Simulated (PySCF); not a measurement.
C4H5ClSi2 (charge +1 and doublet state).
Numbering: `[CH+:1]=[C:2][Si@@H:3]([Cl:4])[C:5]#[C:6][SiH3:7]` (hydrogens: H8 on C1; H9 on Si3; H10, H11, H12 on Si7)

Structure used (GFN2-xTB), in Å, numbered top down from 1:
```xyz
12
C4H5ClSi2 angstrom
C      3.4550    0.4624   -0.7117
C      2.6179    0.0101    0.0320
Si     1.3750   -0.6961    1.1932
Cl     1.3696    0.1270    3.0082
C     -0.2873   -0.3708    0.3414
C     -1.3445   -0.1428   -0.1844
Si    -2.9635    0.4191   -0.9940
H      4.1910    0.8503   -1.3602
H      1.3490   -2.1661    1.1800
H     -3.0883    1.8707   -1.0924
H     -3.8982   -0.1516   -0.0146
H     -2.7745   -0.2128   -2.3063
```

The hyperfine couplings belong to this conformer and change with its torsions.

Computed with UKS B3LYP, pcH-1 on C Cl H Si, non-relativistic, mean-field spin-orbit, GIAO (PySCF). Isolated species at its GFN2-xTB geometry, gas phase. Couplings are sensitive to structure, and on GFN2-xTB geometries they can be far from those on DFT ones, by a factor of two or more for some ions and for spin on atoms past the first row. No stability test was run, so a lower SCF solution isn't excluded.

Principal values of hyperfine tensors in MHz (contact, dipolar and spin–orbit terms together), for some of the nuclei:

```
atom  isotope      A1      A2      A3
  H9       1H  187.97  191.03  195.11
 H12       1H   52.48   54.70   57.37
 Si3     29Si   32.36   37.30   39.06
 H11       1H   33.27   35.08   38.14
 Si7     29Si   20.84   31.68   33.38
  C6      13C  -14.30   -7.13   80.19
  C5      13C  -14.76  -10.18   82.42
  H8       1H  -13.22   -9.88   -1.71
```

Q: Split each tensor into its isotropic and traceless parts, and turn a_iso into mT with g = 2.0077.

A: a_iso is a third of the trace, T = A − a_iso, and a(mT) = a(MHz)/(g × 13.996). The tensors hold a spin–orbit part: the run splits a_iso into a_FC + a_SO, and T includes its anisotropic share.

```json
{"atom": "H9", "a_iso (MHz)": "191.37", "a_FC": "191.36", "a_SO": "0.01", "a_iso (mT)": "6.810", "T1": "-3.40", "T2": "-0.34", "T3": "3.74"}
{"atom": "H12", "a_iso (MHz)": "54.85", "a_FC": "54.85", "a_SO": "0.00", "a_iso (mT)": "1.952", "T1": "-2.37", "T2": "-0.15", "T3": "2.51"}
{"atom": "Si3", "a_iso (MHz)": "36.24", "a_FC": "36.26", "a_SO": "-0.02", "a_iso (mT)": "1.290", "T1": "-3.88", "T2": "1.06", "T3": "2.82"}
{"atom": "H11", "a_iso (MHz)": "35.50", "a_FC": "35.49", "a_SO": "0.00", "a_iso (mT)": "1.263", "T1": "-2.23", "T2": "-0.41", "T3": "2.64"}
{"atom": "Si7", "a_iso (MHz)": "28.63", "a_FC": "28.67", "a_SO": "-0.04", "a_iso (mT)": "1.019", "T1": "-7.79", "T2": "3.04", "T3": "4.75"}
{"atom": "C6", "a_iso (MHz)": "19.59", "a_FC": "19.69", "a_SO": "-0.10", "a_iso (mT)": "0.697", "T1": "-33.88", "T2": "-26.72", "T3": "60.60"}
{"atom": "C5", "a_iso (MHz)": "19.16", "a_FC": "18.57", "a_SO": "0.59", "a_iso (mT)": "0.682", "T1": "-33.92", "T2": "-29.34", "T3": "63.26"}
{"atom": "H8", "a_iso (MHz)": "-8.27", "a_FC": "-8.34", "a_SO": "0.07", "a_iso (mT)": "-0.294", "T1": "-4.95", "T2": "-1.61", "T3": "6.56"}
```

Q: What spin density at the nucleus of H9 lies behind its contact coupling (g_N = 5.58569)?

A: a_FC = 800.24 MHz bohr³ × g_N × ρ(0)/(2S). With a_FC = 191.36 MHz and 2S = 1, ρ(0) = 0.04281 bohr⁻³. In magnitude that is 13.4 % of the 1/π = 0.318 of a free hydrogen atom.

Q: H10 (1H, g_N = 5.58569) isn't in the table. Its spin density at the nucleus is 0.02336 bohr⁻³. What is its contact coupling?

A: By the same relation, a_FC = 104.4 MHz. Its full tensor has the principal values 102.22, 103.35, 107.76 MHz.

Q: What first-order splitting does H9 cause when the field lies along A1, A2 or A3 of its tensor (g taken as isotropic, no quadrupole term)?

A: 2 lines (I = 1/2), spaced by |A_i|/(g × 13.996): 6.69, 6.80, 6.94 mT along the axes of A1, A2 and A3.

The SMILES draws the unpaired electron on C2; the largest computed Mulliken spin population is on C5 (0.34 against 0.10).

Cost: the PySCF run behind this (12 atoms in its input) took 1.7 min of wall time on one thread of Arm Neoverse V1, with a peak memory of 0.95 GiB. The host was shared, so the time is rough.
